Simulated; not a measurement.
Computed with an electronic-structure code on PBE0-D4/def2-TZVP structures; ΔE is electronic, products minus reactants. CCSD(T)/CBS is the MP2 limit (def2-TZVPP, def2-QZVPP) plus CCSD(T) − MP2 in def2-TZVPP, frozen cores. This one scheme is used for every species. For Ga outer-core shells are correlated without core-valence functions, which leaves a few kJ/mol of doubt a bond. Scalar relativity is left out up to krypton. Each species was taken in one conformer, which may not be the lowest.

Reaction (substitution at a C–Ga bond): `C[CH](C)[Ga]([CH](C)C)[CH](C)C` + `BN` → `BNC(C)C` + `C[CH](C)[GaH][CH](C)C`

`C[CH](C)[Ga]([CH](C)C)[CH](C)C`:

Cartesian coordinates in Å:
```
C 1.776 -1.625 1.214
C 0.363 -1.545 0.639
C 0.180 -2.545 -0.498
Ga -0.061 0.332 0.086
C 0.711 1.125 -1.579
C -0.261 0.862 -2.730
C 2.111 0.639 -1.926
C -1.350 1.362 1.214
C -0.883 1.404 2.665
C -2.740 0.739 1.114
H 1.917 -0.961 2.073
H 2.009 -2.643 1.552
H 2.531 -1.358 0.467
H -0.342 -1.802 1.439
H 0.844 -2.325 -1.340
H 0.411 -3.566 -0.169
H -0.843 -2.554 -0.885
H 0.748 2.209 -1.414
H -0.364 -0.209 -2.935
H -1.263 1.256 -2.532
H 0.090 1.328 -3.659
H 2.475 1.103 -2.853
H 2.838 0.868 -1.142
H 2.135 -0.444 -2.083
H -1.400 2.388 0.831
H -0.775 0.396 3.081
H 0.082 1.909 2.780
H -1.603 1.935 3.302
H -2.738 -0.305 1.444
H -3.136 0.759 0.094
H -3.461 1.270 1.750
```

`BN`:

Z-matrix (Å, degrees):
```
B
N 1 1.385
H 1 1.197 2 119.0
H 1 1.197 2 119.0 3 -180.0
H 2 1.006 1 123.2 3 -0.0
H 2 1.006 1 123.2 3 180.0
```

`BNC(C)C`:

```xyz
15

B     0.048    1.800   -1.414
N     0.433    0.915   -0.425
C    -0.271   -0.276    0.017
C     0.576   -1.519   -0.211
C    -0.690   -0.147    1.473
H    -0.978    1.602   -2.003
H     0.749    2.741   -1.655
H     1.296    1.076    0.076
H    -1.169   -0.342   -0.604
H     0.036   -2.419    0.092
H     0.849   -1.614   -1.263
H     1.498   -1.471    0.377
H    -1.319    0.733    1.619
H    -1.247   -1.029    1.799
H     0.187   -0.049    2.121
```

`C[CH](C)[GaH][CH](C)C`:

```xyz
22

C    -0.878    0.422    2.822
C    -1.266    0.388    1.347
C    -1.859   -0.960    0.955
Ga    0.233    0.962    0.167
C     0.654    0.038   -1.548
C     1.535   -1.172   -1.234
C     1.318    0.948   -2.572
H    -1.737    0.195    3.465
H    -0.487    1.398    3.123
H    -0.107   -0.322    3.052
H    -2.036    1.158    1.188
H    -2.731   -1.208    1.572
H    -2.180   -0.985   -0.090
H    -1.136   -1.771    1.090
H     1.155    2.163    0.634
H    -0.292   -0.333   -1.960
H     1.782   -1.726   -2.148
H     1.051   -1.877   -0.551
H     2.487   -0.874   -0.782
H     0.677    1.786   -2.860
H     2.249    1.372   -2.184
H     1.569    0.399   -3.488
```

```tsv
species	CCSD(T)/CBS(def2) energy (Eh)
`C[CH](C)[Ga]([CH](C)C)[CH](C)C`	-2279.07398
`BN`	-81.93499
`BNC(C)C`	-199.71335
`C[CH](C)[GaH][CH](C)C`	-2161.28536
```

**Question.** Work out ΔE.

**Answer.** ΔE = (-199.71335) + (-2161.28536) − (-2279.07398) − (-81.93499) = 0.01026 Eh = +26.9 kJ/mol.

Largest T1 diagnostic among the species: 0.012.

Leaving LDA and LC-ωPBE aside and taking each functional with its dispersion term where it has one, the values, not all of them listed here, spread over 14.6 kJ/mol, from B97M-V to BLYP-D4. LDA lies −6.2 kJ/mol from PBE without D4. From BLYP to BHLYP (50 % exact exchange), in def2-TZVPP and without D4, ΔE moves by −4.1 kJ/mol.

Wall times of runs on species here (6 to 31 atoms): PBE0-D4/def2-TZVPP single point (4 runs), 0.65 to 9.5 s each on 2 to 11 threads, plus one NVIDIA H100 GPU for 2 of the runs; LC-wPBE/def2-TZVPP single point (3 runs), 2.5 to 6 s each on 4 to 11 threads, plus one NVIDIA H100 GPU for 2 of the runs; B97M-V/def2-TZVPP single point (4 runs), 1.8 to 9 s each on 2 to 11 threads, plus one NVIDIA H100 GPU for 2 of the runs; PBE0-D4/def2-TZVP relaxation (4 runs), 3.3 to 42 s each on 2 to 11 threads, plus one NVIDIA H100 GPU for 2 of the runs; MP2/def2-QZVPP single point (3 runs), 14 to 27 s each on 4 to 11 threads, plus one NVIDIA H100 GPU for 2 of the runs; PBE0-D4/def2-TZVP vibrational analysis (2 runs), 9 s to 2.9 min each on 2 to 4 threads. They ran on AMD EPYC 7R13 or Arm Neoverse V2 (where recorded). Some hosts and some GPUs were shared, and the program was a development build.
